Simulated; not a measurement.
Reactions of C$_{3}$H$_{8}$O$_{2}$Si (`CC(C)O[Si]O`).

Program: an electronic-structure code. Geometries: PBE0-D4/def2-TZVP. ΔE: electronic, gas phase. CCSD(T)/CBS is the MP2 limit (def2-TZVPP, def2-QZVPP) plus CCSD(T) − MP2 in def2-TZVPP, frozen cores. This one scheme is used for every species, atoms too. For atomizations the MP2-based limit and the directly extrapolated one differ by several kJ/mol either way, and by 10 to 25 for some Ge, Se and Sn compounds, so smaller differences from it don't rank the levels. Functionals use def2-TZVPP. Open shells (•) are unrestricted, without spin–orbit coupling. Spin–orbit coupling would lower the free atoms: a little for C, O, Si. def2 core potentials past Kr. Bonds to Cd, Ge, Hf are less sure, by a few kJ/mol each and by 10 to 20 or more in all where they break to atoms, as the def2 sets lack core-valence functions. Scalar relativity is left out up to krypton. One conformer a species, not always the lowest.

```
                                                                                reaction  CCSD(T)/CBS(def2) (kJ/mol)
                                                      `CC(C)O[Si]O` → `O[Si]O` + propene                           ?
                 `CC(C)O[Si]O` + `CC(C)[O][Ge][Cl]` → `O[Si]Cl` + `CC(C)[O][Ge][O]C(C)C`                          36
                                                `CC(C)O[Si]O` → 3 C• + 8 H• + 2 O• + Si•                        5611
                                                      `CC(C)O[Si]O` → `O[SiH]` + acetone                         239
                                              `CC(C)O[Si]O` + HCl → `CC(C)O[Si]Cl` + H₂O                          -3
                                                `CC(C)O[Si]O` + H₂ → `CC(C)O[SiH]` + H₂O                           ?
                                               `CC(C)O[Si]O` + H–F → `CC(C)O[Si]F` + H₂O                           ?
                                               `CC(C)O[Si]O` + NH₃ → `CC(C)O[Si]N` + H₂O                          38
                  `CC(C)O[Si]O` + `CC(C)[O][Cd][OH]` → `CC(C)[O][Cd][O]C(C)C` + `O[Si]O`                          -2
`CC(C)O[Si]O` + `[NH2][Hf]([Cl])([Cl])[Cl]` → `CC(C)[NH][Hf]([Cl])([Cl])[Cl]` + `O[Si]O`                         -19
```

Problem. Fill in the missing values. (An estimate is asked.)

Solution. Computed: `CC(C)O[Si]O` → `O[Si]O` + propene: +69.1 kJ/mol; `CC(C)O[Si]O` + H₂ → `CC(C)O[SiH]` + H₂O: +139.4 kJ/mol; `CC(C)O[Si]O` + H–F → `CC(C)O[Si]F` + H₂O: -40.1 kJ/mol.

Largest T1 diagnostic: 0.016, for `O[SiH]`.

Wall-clock times of runs on species here (2 to 23 atoms): PBE0-D4/def2-TZVPP single point (21 runs), 0.05 to 10 s each on 2 to 5 threads, plus one NVIDIA H100 GPU for 5 of the runs; CCSD(T)/def2-TZVPP single point (21 runs), 0.1 s to 30 min each on 2 to 5 threads, plus one NVIDIA H100 GPU for 5 of the runs; MP2/def2-QZVPP single point (13 runs), 4.8 to 83 s each on 2 to 5 threads, plus one NVIDIA H100 GPU for 5 of the runs; PBE0-D4/def2-TZVP vibrational analysis (17 runs), 0.15 s to 6.3 min each on 2 to 5 threads, plus one NVIDIA H100 GPU for 2 of the runs. They ran on various AMD EPYC, Arm Neoverse and Intel Xeon processors (where recorded). Some hosts and some GPUs were shared, and the program was a development build.
